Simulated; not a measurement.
Correlation energies from several functionals, in hartree. Species: Fr+ [Rn]; B2+ [He] 2s1; As [Ar] 3d10 4s2 4p3. All-electron calculation, non-relativistic Kohn-Sham, PBE, spin-polarised, spherical densities, point nucleus. Program: a radial shooting solver on a logarithmic mesh with Libxc functionals. Every spin shell is full or empty, so the densities are truly spherical. Functionals are evaluated on that one density, not self-consistently.

| functional | Fr+ | B2+ | As |
|---|---|---|---|
| PW92 | -9.0607 | -0.18949 | -2.9270 |
| VWN5 | -9.0965 | -0.19042 | -2.9411 |
| PZ | -9.0714 | -0.18866 | -2.9214 |
| Wigner | -4.6569 | -0.11104 | -1.6709 |
| Chachiyo | -8.9643 | -0.18594 | -2.8820 |
| PBE | -5.3616 | -0.055411 | -1.5581 |
| LYP | -4.6951 | -0.067173 | -1.5567 |
| PW91 | -5.7486 | -0.065173 | -1.6918 |
| AM05 | -8.5491 | -0.16577 | -2.7020 |
| TPSS | -5.3592 | -0.053629 | -1.5608 |
| revTPSS | -5.4037 | -0.056388 | -1.5859 |
| SCAN | -5.3820 | -0.052952 | -1.5690 |
| r2SCAN | -5.4028 | -0.053034 | -1.5802 |
| Tao-Mo | -5.2433 | -0.038441 | -1.4861 |

Time and hardware: 3 timed runs behind this took 0.07 to 0.29 s of wall time each, on one thread (processor not recorded).
